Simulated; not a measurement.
All-electron atom: Zr I in [Kr] 4d2 5s1 5d1 (not the ground configuration).

Calculated with a radial shooting solver on a logarithmic mesh with Libxc functionals: Dirac Kohn-Sham, PBE, spin-unpolarised, spherical densities, finite nucleus; open shells fill j = l - 1/2 first; Fermi nuclear charge, rms radius 4.2694 fm.

Energy parts (eV):
| part | energy |
|---|---|
| total | -97926.053 |
| kinetic | 101196.947 |
| electron-nucleus | -236184.421 |
| Hartree | 40162.902 |
| exchange-correlation | -3101.481 |

Orbitals (lengths in bohr, moments of r in powers of bohr; <r^-3> diverges for s and p1/2; r(max) is where P^2 peaks; r(90%) holds 90 % of the orbital's charge):
orbital  occ.  eigenvalue (eV)   <r^-3>   r(max)  r(90%)
1s1/2       2        -17820.50        -  0.02414  0.0664
2s1/2       2        -2471.904        -   0.1371   0.251
2p1/2       2        -2263.080        -   0.1070   0.227
2p3/2       4        -2177.221     2035   0.1106   0.233
3s1/2       2        -408.2038        -   0.4084   0.679
3p1/2       2        -330.4611        -   0.3963   0.690
3p3/2       4        -316.7929    327.8   0.4054   0.705
3d3/2       4        -179.7526    46.45   0.3459   0.725
3d5/2       6        -177.2558    44.48   0.3486   0.730
4s1/2       2         -58.1644        -    1.079    1.77
4p1/2       2         -37.3561        -    1.164    2.00
4p3/2       4         -35.5847    42.58    1.189    2.05
4d3/2       2          -7.1280    2.698    1.577    3.46
5s1/2       1          -7.0956        -    3.014    5.10
4d5/2       0          -6.9881    2.564    1.590    3.50
5p1/2       0          -3.6542        -    3.723    6.75
5p3/2       0          -3.5120    3.421    3.806    6.92
6s1/2       0          -1.4248        -    8.883    13.7
5d3/2       1          -0.7224  0.08085    9.558    15.5
5d5/2       0          -0.7182  0.07819    9.599    15.5

The highest occupied level is 5d3/2 at -0.722 eV. The configuration is held as typed, so some empty levels lie below it. The electron density at the nucleus is 7.474e+04 e/bohr^3. Summed over all electrons, <r^2> = 171.2 bohr^2, which gives a Langevin (diamagnetic) susceptibility term of -136 x 10^-6 cm^3/mol. The density falls to 0.001 e/bohr^3 at r = 4.57 bohr.

Run on one thread of a shared host, so times are rough (Intel(R) Xeon(R) Platinum 8488C): 0.17 s of CPU time, 0.19 s wall, 17 iterations on 2440 mesh points.
